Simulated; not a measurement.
Results of a calculation; reference values are marked as such.
O V, configuration [He] 2s2 (the NIST ground configuration).

Level of theory: scalar-relativistic Kohn-Sham, PBE, spin-polarised, spherical densities, point nucleus (a radial shooting solver on a logarithmic mesh with Libxc functionals).

Energy parts (eV):
part                     energy
total                 -1860.114
kinetic                1860.484
electron-nucleus      -4016.277
Hartree                 458.911
exchange-correlation   -163.232

Orbitals (lengths in bohr, moments of r in powers of bohr; <r^-3> diverges for s and p1/2; r(max) is where P^2 peaks; r(90%) holds 90 % of the orbital's charge):
| orbital | occ. | eigenvalue (eV) | r(max) | r(90%) | <r^-3> | <r^2> |
|---|---|---|---|---|---|---|
| 1s | 2 | -620.4754 | 0.1290 | 0.355 | - | 0.05322 |
| 2s | 2 | -102.7239 | 0.7824 | 1.43 | - | 1.017 |
| 2p | 0 | -89.2565 | 0.6701 | 1.39 | 9.818 | 0.8867 |

The highest occupied level is 2s at -102.72 eV. For comparison, the ionisation energy in NIST's Atomic Spectra Database is 113.90 eV (measured). In exact Kohn-Sham theory the highest level is minus the ionisation energy, but local and semilocal functionals leave it too shallow, through self-interaction and a potential that decays too fast; potentials with the right tail come closer. The density falls to 0.001 e/bohr^3 at r = 2.13 bohr. Summed over all electrons, <r^2> = 2.140 bohr^2, which gives a Langevin (diamagnetic) susceptibility term of -1.69 x 10^-6 cm^3/mol.

The calculation behind this needed 0.07 s on one thread (processor not recorded).
